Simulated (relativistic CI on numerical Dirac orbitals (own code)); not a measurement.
## One change at a time: Pa LXIII

Base calculation: Dirac-Coulomb-Breit CI, separate exchange-only KLI orbitals for each configuration, a model potential for QED, unscaled Slater integrals.

Configuration list (outside the closed core [Ar]): 3d10 4s, 3d10 4p, 3d10 4d, 3d10 4f, 3d10 5s, 3d10 5p, 3d10 5d, 3d10 5f, 3d10 5g, 3d9 4p2, 3d9 4s2, 3d10 6s, 3d8 4s 4p2, 3d10 6p, 3d9 4p 4d, 3d10 6d. Levels of other configurations are missing.

Variants: (1) valence Slater integrals scaled by 0.9; (2) configuration mixing switched off; (3) non-relativistic limit. Shifts of the energy above 3d10 4s 2S_1/2, in eV, for the lowest level and the first level of each name with at least 55 % of one term (blank where a level changes its place among those of its configuration and J or its character, or is not in the variant):

```
          Level     Base   Δ(1)   Δ(2)     Δ(3)
 3d10 4s 2S_1/2     0.00   0.00   0.00     0.00
3d10 4p 2P°_1/2   143.47  -0.01  +0.12   -28.07
3d10 4p 2P°_3/2   447.99  -0.01  +0.02  -332.60
 3d10 4d 2D_3/2   656.52  -0.01  -0.05  -346.53
 3d10 4d 2D_5/2   719.21  -0.01  -0.08  -409.22
3d10 4f 2F°_5/2   937.92   0.00  -0.07  -408.48
3d10 4f 2F°_7/2   956.47   0.00  -0.08  -427.03
 3d10 5s 2S_1/2  1769.12  -0.01  -0.14  -216.49
3d10 5p 2P°_1/2  1839.39  +0.01  -0.06  -228.80
3d10 5p 2P°_3/2  1984.36  +0.01  -0.05  -373.76
 3d10 5d 2D_3/2  2085.03  -0.01  -0.13  -379.91
 3d10 5d 2D_5/2  2115.79  -0.01  -0.12  -410.67
3d10 5f 2F°_5/2  2213.75  -0.01  -0.12  -409.97
3d10 5f 2F°_7/2  2224.14  -0.01  -0.11  -420.36
 3d10 5g 2G_7/2  2277.56  -0.01  -0.10  -415.59
 3d10 5g 2G_9/2  2282.13  -0.01  -0.10  -420.16
 3d9 4s2 2D_5/2  2605.50  +0.36  +1.80  +462.45
 3d10 6s 2S_1/2  2658.76  -0.01  -0.13  -307.01
3d10 6p 2P°_1/2  2697.97  +0.01  -0.04  -313.26
3d10 6p 2P°_3/2  2778.31  +0.01  -0.06  -393.61
 3d9 4s2 2D_3/2  2784.25  +0.33  +1.80  +283.70
 3d10 6d 2D_3/2  2834.45  -0.01  -0.12  -396.80
```

At this charge energies of transitions that change n are usually good to better than 1 %, and those within a shell (Δn = 0) to a few per cent.

Ionisation energy from the two ground configurations alone: base 4453.52 eV. The NIST ASD value (semi-empirical) is 4454 eV.

LS names give the leading component of a level, which can be under half, so a name can repeat, a term be missing and a line seem to break the LS rules.

Time and hardware: 4 timed runs behind this needed 0.32 to 0.56 s of wall time each, on one thread (processor not recorded).
